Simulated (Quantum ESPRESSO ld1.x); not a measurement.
Values are calculated unless marked as measured or tabulated.
Q: All-electron atom: Pa51+ in [Kr] 4d4. Level of theory: scalar-relativistic Kohn-Sham, LDA (Slater exchange, VWN5 correlation), spin-polarised, spherical densities, point nucleus; open shells are filled with parallel spins first (ld1.x of Quantum ESPRESSO 7.5). Some entries of the table are withheld. Estimate them.

| orbital | occ. | eigenvalue (eV) | <r> (bohr) | <r^2> (bohr^2) |
|---|---|---|---|---|
| 1s up | 1 | -115603 | 0.01387 | 0.0002697 |
| 1s down | 1 | -115603 | 0.01387 | 0.0002697 |
| 2s up | 1 | -23666.4 | 0.05822 | 0.004033 |
| 2s down | 1 | -23660.5 | 0.05821 | 0.004032 |
| 2p up | 3 | -20168.5 | 0.05410 | 0.003587 |
| 2p down | 3 | -20163.3 | 0.05410 | 0.003587 |
| 3s up | 1 | -7840.02 | 0.1488 | 0.02534 |
| 3s down | 1 | -7835.96 | 0.1488 | 0.02532 |
| 3p up | 3 | -6860.40 | 0.1522 | 0.02685 |
| 3p down | 3 | -6856.02 | 0.1521 | 0.02682 |
| 3d up | 5 | (1) | 0.1379 | 0.02212 |
| 3d down | 5 | (2) | 0.1378 | 0.02210 |
| 4s up | 1 | -3600.98 | 0.3004 | 0.1015 |
| 4s down | 1 | -3587.19 | 0.3004 | 0.1016 |
| 4p up | 3 | -3243.23 | 0.3145 | 0.1120 |
| 4p down | 3 | -3229.69 | 0.3147 | 0.1122 |
| 4d up | 4 | -2911.26 | 0.3124 | 0.1116 |
| 4d down | 0 | -2897.65 | 0.3126 | 0.1118 |

A: 
(1) 3d up eigenvalue (eV): -6021.96
(2) 3d down eigenvalue (eV): -6016.47

The calculation behind this took 0.74 s on one thread (processor not recorded).
